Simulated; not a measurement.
Species: Pa+. Configuration: [Rn] 5f2 7s2 (the NIST ground configuration). All-electron calculation, Dirac Kohn-Sham, AM05, spin-unpolarised, spherical densities, finite nucleus; open shells fill j = l - 1/2 first; Fermi nuclear charge, rms radius 5.6995 fm. Program: a radial shooting solver on a logarithmic mesh with Libxc functionals.

Normalised radial functions P(r) = r R(r) (large component), r in bohr:

```
   r/bohr * 5f5/2, o 7s1/2, + 6d3/2 (the largest magnitude, 0.851, reaches the edge; | marks zero, & curves that meet)
 0.001949                             &o
 0.002288                             &o
 0.002684                             &o
  0.00315                             &o
 0.003697                             &o
 0.004304                             &o
  0.00505                             & o
 0.005927                             &o
 0.006955                             &o
 0.008097                             &o
 0.009502                             &o
  0.01115                             &o
  0.01309                             &o
  0.01536                             &
  0.01788                             &
  0.02098                            o*+
  0.02462                            o*+
  0.02889                           o *+
   0.0339                           o * +
  0.03947                           o * +
  0.04632                           o |* +
  0.05435                            o|* +
  0.06378                             o * +
  0.07485                             |o* +
  0.08714                             | o*+
   0.1023                             |  o+*
     0.12                             |  &  *
   0.1408                             |+o     *
   0.1653                            +o         *
   0.1924                          +o |           *
   0.2258                        +o   |            *
   0.2649                       + o   |            *
   0.3109                        + o  |          *
   0.3648                          +  o      *
   0.4247                             |+*o
   0.4984                        *    |    +o
   0.5849                  *          |     o +
   0.6864           *                 |  o      +
   0.8055      *                     o|       +
   0.9377   *                   o     |    +
      1.1  *                 o       +|
    1.291   *               o  +      |
    1.515     *          +      o     |
    1.764        *  +                o|
     2.07         +  *                |      o
     2.43        +       *            |            o
    2.851          +         *        |                 o
    3.346            +         *      |                  o
    3.895                +        *   |                 o
    4.571                    +     *  |              o
    5.364                       +    *|          o
    6.295                          + *|     o
    7.387                           + *  o
      8.6                            +* o
    10.09                             &o
    11.84                             &
```

5f5/2: eigenvalue -9.717 eV, 1 radial node at r = 0.446 bohr, <r> = 1.54 bohr, 90 % of the charge inside 2.52 bohr. 7s1/2: eigenvalue -9.684 eV, 6 radial nodes at r = 0.0157, 0.0645, 0.166, 0.364, 0.776, 1.79 bohr, <r> = 3.76 bohr, 90 % of the charge inside 5.37 bohr. 6d3/2 (empty): eigenvalue -8.934 eV, 3 radial nodes at r = 0.154, 0.416, 1.08 bohr, <r> = 2.87 bohr, 90 % of the charge inside 4.35 bohr.

Time and hardware: the run behind this took 0.18 s of wall time on one thread (processor not recorded).
